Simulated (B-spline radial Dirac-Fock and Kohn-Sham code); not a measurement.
# Binding energies of Cf⁺

System: the Cf⁺ ion, [Rn] 5f11 (an excited configuration); nuclear rms radius 5.8435 fm (A = 251).

Method: Dirac-Fock ΔSCF + Breit + QED. Computed with a radial atomic solver. Correlation and solid-state effects are left out. Energies are counted from the vacuum level. Subshells whose hole state is unreliable or did not converge are left out.

All terms are in eV, carry their sign (relaxation lowers the binding energy) and add up to the binding energy; ⟨r⟩ is the mean radius of the orbital in the initial state.

| subshell | −ε (Koopmans) | relaxation | Gaunt | retardation | self-energy | vacuum polarisation | binding energy | ⟨r⟩ (bohr) |
| --- | --- | --- | --- | --- | --- | --- | --- | --- |
| K | 135975.8 | -114.15 | -664.69 | 64.73 | -443.77 | 122.10 | 134940.0 | 0.012 |
| L1 | 26226.3 | -69.85 | -83.76 | 6.69 | -75.94 | 20.38 | 26023.8 | 0.051 |
| L2 | 25322.2 | -76.14 | -140.34 | 12.62 | -9.23 | 3.03 | 25112.2 | 0.041 |
| L3 | 20050.8 | -68.73 | -85.71 | 21.19 | -7.11 | -0.57 | 19909.9 | 0.052 |
| M1 | 6842.8 | -41.72 | -17.14 | 1.42 | -17.88 | 4.83 | 6772.3 | 0.133 |
| M2 | 6430.0 | -43.50 | -28.43 | 2.05 | -2.68 | 0.80 | 6358.3 | 0.125 |
| M3 | 5184.0 | -39.36 | -16.85 | 4.39 | -1.96 | -0.18 | 5130.0 | 0.145 |
| M4 | 4543.9 | -43.33 | -12.69 | 1.29 | 1.03 | -0.20 | 4490.0 | 0.125 |
| M5 | 4302.5 | -42.02 | -8.97 | 1.40 | 0.43 | -0.18 | 4253.2 | 0.130 |
| N1 | 1854.0 | -21.82 | -4.14 | 0.35 | -4.89 | 1.33 | 1824.8 | 0.289 |
| N2 | 1662.8 | -22.06 | -6.93 | 0.47 | -0.66 | 0.22 | 1633.9 | 0.286 |
| N3 | 1323.8 | -19.85 | -3.71 | 1.09 | -0.48 | -0.06 | 1300.8 | 0.323 |
| N4 | 1022.0 | -20.28 | -2.25 | 0.19 | 0.29 | -0.06 | 999.9 | 0.317 |
| N5 | 960.8 | -19.64 | -1.34 | 0.23 | 0.15 | -0.06 | 940.1 | 0.328 |
| O1 | 438.2 | -10.63 | -1.00 | 0.08 | -1.29 | 0.35 | 425.7 | 0.594 |
| O2 | 358.4 | -10.25 | -1.61 | 0.10 | -0.15 | 0.05 | 346.5 | 0.614 |
| O3 | 273.0 | -8.80 | -0.78 | 0.26 | -0.11 | -0.02 | 263.6 | 0.692 |
| O4 | 153.9 | -7.73 | -0.33 | 0.02 | 0.07 | -0.01 | 145.9 | 0.764 |
| O5 | 140.7 | -7.22 | -0.14 | 0.03 | 0.04 | -0.01 | 133.4 | 0.792 |
| O6,7 | 11.48 | -3.74 | 0.09 | -0.02 | 0.03 | 0.00 | 7.84 | 1.271 |
| P1 | 68.37 | -2.57 | -0.20 | 0.01 | -0.26 | 0.07 | 65.43 | 1.342 |
| P2 | 43.11 | -2.11 | -0.26 | 0.01 | -0.03 | 0.01 | 40.74 | 1.491 |
| P3 | 29.31 | -1.31 | -0.10 | 0.03 | -0.01 | 0.00 | 27.91 | 1.779 |

For the deepest level, K (1s), the Breit terms make up -0.445 % of the binding energy, QED -0.238 % and orbital relaxation -0.085 %.

Spin-orbit splittings: 2p 5202.3 eV, 3p 1228.3 eV, 3d 236.9 eV, 4p 333.1 eV, 4d 59.80 eV, 5p 82.93 eV, 5d 12.49 eV.
